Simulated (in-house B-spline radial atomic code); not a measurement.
Inner levels of lawrencium as electrons are removed. A shift is the extra binding of the orbital against the neutral atom ([Rn] 5f14 7s2 7p1). The density at the nucleus is averaged over the nuclear charge. Computed with a radial B-spline atomic code at the basis-set limit: Dirac-Hartree-Fock, average of the configuration, finite nuclei.

```json
{"ion": "Lr73+", "configuration": "[Ar] 3d10 4s2", "shift of 3p1/2 (eV)": "4781", "shift of 3d5/2 (eV)": "4752.59", "shift of 2s1/2 (eV)": "5037.1", "radius of 3p1/2 (bohr)": "0.11278", "radius of 3d5/2 (bohr)": "0.11849", "radius of 2s1/2 (bohr)": "0.046912", "Σ<r²> (bohr²)": "0.45317", "change of density at nucleus (bohr⁻³)": "-2912.8"}
{"ion": "Lr74+", "configuration": "[Ar] 3d10 4s1", "shift of 3p1/2 (eV)": "4903.66", "shift of 3d5/2 (eV)": "4874.52", "shift of 2s1/2 (eV)": "5172.86", "radius of 3p1/2 (bohr)": "0.11268", "radius of 3d5/2 (bohr)": "0.11832", "radius of 2s1/2 (bohr)": "0.046909", "Σ<r²> (bohr²)": "0.38687", "change of density at nucleus (bohr⁻³)": "-88102.3"}
{"ion": "Lr75+", "configuration": "[Ar] 3d10", "shift of 3p1/2 (eV)": "?", "shift of 3d5/2 (eV)": "?", "shift of 2s1/2 (eV)": "?", "radius of 3p1/2 (bohr)": "?", "radius of 3d5/2 (bohr)": "?", "radius of 2s1/2 (bohr)": "?", "Σ<r²> (bohr²)": "?", "change of density at nucleus (bohr⁻³)": "?"}
{"ion": "Lr76+", "configuration": "[Ar] 3d9", "shift of 3p1/2 (eV)": "?", "shift of 3d5/2 (eV)": "?", "shift of 2s1/2 (eV)": "?", "radius of 3p1/2 (bohr)": "?", "radius of 3d5/2 (bohr)": "?", "radius of 2s1/2 (bohr)": "?", "Σ<r²> (bohr²)": "?", "change of density at nucleus (bohr⁻³)": "?"}
{"ion": "Lr77+", "configuration": "[Ar] 3d8", "shift of 3p1/2 (eV)": "5415.92", "shift of 3d5/2 (eV)": "5394.44", "shift of 2s1/2 (eV)": "5806.42", "radius of 3p1/2 (bohr)": "0.1118", "radius of 3d5/2 (bohr)": "0.11688", "radius of 2s1/2 (bohr)": "0.046861", "Σ<r²> (bohr²)": "0.28519", "change of density at nucleus (bohr⁻³)": "-163114"}
{"ion": "Lr78+", "configuration": "[Ar] 3d7", "shift of 3p1/2 (eV)": "5612.51", "shift of 3d5/2 (eV)": "5595.49", "shift of 2s1/2 (eV)": "6058.2", "radius of 3p1/2 (bohr)": "0.11142", "radius of 3d5/2 (bohr)": "0.11626", "radius of 2s1/2 (bohr)": "0.046839", "Σ<r²> (bohr²)": "0.26766", "change of density at nucleus (bohr⁻³)": "-157215"}
{"ion": "Lr79+", "configuration": "[Ar] 3d6", "shift of 3p1/2 (eV)": "5810.51", "shift of 3d5/2 (eV)": "5798.13", "shift of 2s1/2 (eV)": "6312.19", "radius of 3p1/2 (bohr)": "0.11103", "radius of 3d5/2 (bohr)": "0.11564", "radius of 2s1/2 (bohr)": "0.046816", "Σ<r²> (bohr²)": "0.25048", "change of density at nucleus (bohr⁻³)": "-151231"}
{"ion": "Lr80+", "configuration": "[Ar] 3d5", "shift of 3p1/2 (eV)": "6009.93", "shift of 3d5/2 (eV)": "6002.35", "shift of 2s1/2 (eV)": "6568.39", "radius of 3p1/2 (bohr)": "0.11065", "radius of 3d5/2 (bohr)": "0.11503", "radius of 2s1/2 (bohr)": "0.046793", "Σ<r²> (bohr²)": "0.23366", "change of density at nucleus (bohr⁻³)": "-145163"}
{"ion": "Lr81+", "configuration": "[Ar] 3d4", "shift of 3p1/2 (eV)": "?", "shift of 3d5/2 (eV)": "?", "shift of 2s1/2 (eV)": "?", "radius of 3p1/2 (bohr)": "?", "radius of 3d5/2 (bohr)": "?", "radius of 2s1/2 (bohr)": "?", "Σ<r²> (bohr²)": "?", "change of density at nucleus (bohr⁻³)": "?"}
{"ion": "Lr82+", "configuration": "[Ar] 3d3", "shift of 3p1/2 (eV)": "6413", "shift of 3d5/2 (eV)": "6415.57", "shift of 2s1/2 (eV)": "7087.39", "radius of 3p1/2 (bohr)": "0.10989", "radius of 3d5/2 (bohr)": "0.11383", "radius of 2s1/2 (bohr)": "0.046745", "Σ<r²> (bohr²)": "0.20105", "change of density at nucleus (bohr⁻³)": "-132772"}
{"ion": "Lr83+", "configuration": "[Ar] 3d2", "shift of 3p1/2 (eV)": "6616.67", "shift of 3d5/2 (eV)": "6624.56", "shift of 2s1/2 (eV)": "7350.18", "radius of 3p1/2 (bohr)": "0.10951", "radius of 3d5/2 (bohr)": "0.11324", "radius of 2s1/2 (bohr)": "0.04672", "Σ<r²> (bohr²)": "0.18525", "change of density at nucleus (bohr⁻³)": "-126450"}
{"ion": "Lr84+", "configuration": "[Ar] 3d1", "shift of 3p1/2 (eV)": "6821.74", "shift of 3d5/2 (eV)": "6835.14", "shift of 2s1/2 (eV)": "7615.16", "radius of 3p1/2 (bohr)": "0.10913", "radius of 3d5/2 (bohr)": "0.11265", "radius of 2s1/2 (bohr)": "0.046695", "Σ<r²> (bohr²)": "0.16976", "change of density at nucleus (bohr⁻³)": "-120041"}
```

Task: Fill in the row of Lr75+.

Result: shift of 3p1/2 (eV): 5027; shift of 3d5/2 (eV): 4997.11; shift of 2s1/2 (eV): 5309.48; radius of 3p1/2 (bohr): 0.11258; radius of 3d5/2 (bohr): 0.11815; radius of 2s1/2 (bohr): 0.046904; Σ<r²> (bohr²): 0.3214; change of density at nucleus (bohr⁻³): -174662.

Task: Fill in the row of Lr76+.

Result: shift of 3p1/2 (eV): 5220.75; shift of 3d5/2 (eV): 5194.98; shift of 2s1/2 (eV): 5556.84; radius of 3p1/2 (bohr): 0.11219; radius of 3d5/2 (bohr): 0.11751; radius of 2s1/2 (bohr): 0.046883; Σ<r²> (bohr²): 0.3031; change of density at nucleus (bohr⁻³): -168930.

Task: Fill in the row of Lr81+.

Result: shift of 3p1/2 (eV): 6210.76; shift of 3d5/2 (eV): 6208.17; shift of 2s1/2 (eV): 6826.79; radius of 3p1/2 (bohr): 0.11027; radius of 3d5/2 (bohr): 0.11442; radius of 2s1/2 (bohr): 0.046769; Σ<r²> (bohr²): 0.21719; change of density at nucleus (bohr⁻³): -139010.

Timing: 13 timed runs behind this took 0.29 to 3.3 s of wall time each (median 0.55 s), on one thread (processor not recorded).
